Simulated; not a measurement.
Isolated molecules relaxed with PBE0-D4/def2-TZVP; ΔE leaves out vibrations. CBS: MP2 limit from def2 TZ/QZ plus the TZ coupled-cluster correction, frozen cores. DFT in def2-TZVPP. B3LYP here is the variant with VWN-RPA as its local correlation; programs differ in this. Elements past krypton have def2 core potentials. For W outer-core shells are correlated without core-valence functions, which leaves a few kJ/mol of doubt a bond. One conformer a species, not always the lowest.

Reaction (formal exchange of groups at a W–F bond): `[NH]=[W](=[NH])([F])[Cl]` + propane → `[CH3][W](=[NH])(=[NH])[Cl]` + `CCF`

Question: Is it downhill or uphill in electronic energy at CCSD(T)/CBS, and by how much? (Estimate.)

Answer: The calculation gave: Uphill: ΔE = +153.0 kJ/mol.

Question: What do these levels give: PBE0-D4, B3LYP-D4, r2SCANh-D4, r2SCAN0-D4, ωB97X-V, r2SCAN0, BHLYP, HF/def2-SVP, MP2/def2-TZVPP, SCS-MP2/def2-TZVPP, CCSD/def2-TZVPP, MP2/def2-QZVPP? (Best estimate.)

Answer: the program gave: PBE0-D4 155.7, B3LYP-D4 156.7, r2SCANh-D4 160.9, r2SCAN0-D4 158.8, ωB97X-V 160.0, r2SCAN0 159.4, BHLYP 157.8, HF/def2-SVP 154.3, MP2/def2-TZVPP 154.1, SCS-MP2/def2-TZVPP 154.4, CCSD/def2-TZVPP 151.1, MP2/def2-QZVPP 155.0 kJ/mol.

Largest T1 diagnostic among the species: 0.020.

Leaving LDA and LC-ωPBE aside and taking each functional with its dispersion term where it has one, the values, not all of them listed here, spread over 13.1 kJ/mol, from BHLYP-D4 to B97M-V. At CCSD(T), def2-SVP lies +6.1 kJ/mol from the extrapolated value and def2-TZVPP −1.6 kJ/mol.

Wall-clock times of runs on species here (7 to 11 atoms): PBE0-D4/def2-TZVPP single point (4 runs), 1.6 to 2.9 s each; r2SCAN0-D4/def2-TZVPP single point (4 runs), 2.8 to 6 s each; B97M-V/def2-TZVPP single point (4 runs), 5.5 to 11 s each; CCSD(T)/def2-TZVPP single point (4 runs), 9.5 s to 3.1 min each. They ran on 2 to 4 threads of Arm Neoverse V1 (where recorded). Some hosts were shared, and the program was a development build.
